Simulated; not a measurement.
Computed with an electronic-structure code on PBE0-D4/def2-TZVP structures; ΔE is electronic, products minus reactants. CCSD(T)/CBS adds triple-zeta CCSD(T) − MP2 to the extrapolated MP2 energy (def2 sets, frozen cores). DFT in def2-TZVPP. B3LYP here is the variant with VWN-RPA as its local correlation; programs differ in this. Each species was taken in one conformer, which may not be the lowest.

`CB[SiH](F)F` + `C=N[SiH]([SiH3])Cl` → `CB[SiH]([SiH3])Cl` + `C=N[SiH](F)F`  (redistribution)

```json
{"level": "B3LYP-D4", "ΔE (kJ/mol)": "-20.1"}
{"level": "ωB97X-V", "ΔE (kJ/mol)": "-21.1"}
{"level": "r2SCAN", "ΔE (kJ/mol)": "-25.1"}
{"level": "HF/def2-TZVPP", "ΔE (kJ/mol)": "-23.3"}
{"level": "CCSD/def2-TZVPP", "ΔE (kJ/mol)": "-24.2"}
{"level": "CCSD(T)/def2-TZVPP", "ΔE (kJ/mol)": "-24.2"}
{"level": "MP2/def2-QZVPP", "ΔE (kJ/mol)": "-22.6"}
{"level": "CCSD/CBS(def2)", "ΔE (kJ/mol)": "-23.3"}
```

(1) What does CCSD(T)/CBS give? (Best estimate.)

Largest T1 diagnostic among the species: 0.013.

## Answers

(1) The calculation gave: -23.3 kJ/mol. The listed levels differ from it by 3.2, 2.2, -1.8, 0.0, -0.9, -0.9, 0.7, 0.0 kJ/mol.

CCSD(T)/CBS has its own doubt, a few kJ/mol and more with outer-core shells, so smaller differences from it don't rank the levels.

Wall-clock times of runs on species here (8 to 13 atoms): PBE0-D4/def2-TZVPP single point (4 runs), 2.2 to 4.8 s each; CCSD(T)/def2-TZVPP single point (4 runs), 1.8 to 4.5 min each. They ran on 2 to 4 threads of Arm Neoverse V1. The hosts were shared, so the times are rough. The program was a development build.
